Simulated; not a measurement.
Reactions of C$_{2}$H$_{6}$BNSe (`CBC(N)=[Se]`).

Gas-phase electronic energies from the program, PBE0-D4/def2-TZVP geometries. CCSD(T)/CBS is the MP2 limit (def2-TZVPP, def2-QZVPP) plus CCSD(T) − MP2 in def2-TZVPP, frozen cores. This one scheme is used for every species, atoms too. For atomizations the MP2-based limit and the directly extrapolated one differ by several kJ/mol either way, and by 10 to 25 for some Ge, Se and Sn compounds, so smaller differences from it don't rank the levels. No spin–orbit coupling; open shells (•) take unrestricted orbitals. Spin–orbit coupling would lower the free atoms: a little for B, C; clearly for Se. Bonds to Br, Se are less sure, by a few kJ/mol each and by 10 to 20 or more in all where they break to atoms, as the def2 sets lack core-valence functions. Scalar relativity is left out up to krypton. Each species was taken in one conformer, which may not be the lowest. Close contacts that the SMILES don't draw, and that count in the energies: Se···B 2.36 Å in `CBC(N)=[Se]`; Se···B 2.27 Å in `BC(N)=[Se]`.

(1) Order these by ΔE at CCSD(T)/CBS, lowest first. (Best estimate.)
A. `CBC(N)=[Se]` + `F[Si](F)(F)[SeH]` → `C[Se][Si](F)(F)F` + `BC(N)=[Se]`
B. `CBC(N)=[Se]` + `O[Si](O)([SiH3])Br` → `CO[Si](O)([SiH3])Br` + `BC(N)=[Se]`
C. `CBC(N)=[Se]` + H₂ → `CBC=[Se]` + NH₃
D. `CBC(N)=[Se]` + H₂ → `BC(N)=[Se]` + CH₄
E. `CBC(N)=[Se]` → B• + 2 C• + 6 H• + N• + Se•
F. `CBC(N)=[Se]` + H₂O → `CBO` + `NC=[Se]`
G. `CBC(N)=[Se]` + H₂O → `NC(O)=[Se]` + `BC`
H. `CBC(N)=[Se]` → `BC(N)=[Se]` + `[CH2]` (triplet)

Largest T1 diagnostic: 0.018, for `CBC=[Se]`.

Results:

(1) F (-93.8 kJ/mol), D (-28.1 kJ/mol), C (+19.2 kJ/mol), A (+42.7 kJ/mol), G (+65.4 kJ/mol), B (+93.0 kJ/mol), H (+475.1 kJ/mol), E (+4110.5 kJ/mol).

Wall times of runs on species here (2 to 13 atoms): PBE0-D4/def2-TZVPP single point (16 runs), 0.05 to 5.5 s each on 2 to 4 threads, plus one NVIDIA H100 GPU for one of the runs; PBE0-D4/def2-TZVP vibrational analysis (15 runs), 0.15 s to 3.2 min each on 2 to 4 threads. They ran on various AMD EPYC, Arm Neoverse and Intel Xeon processors (where recorded). Some hosts and some GPUs were shared with other jobs. The program was a development build.
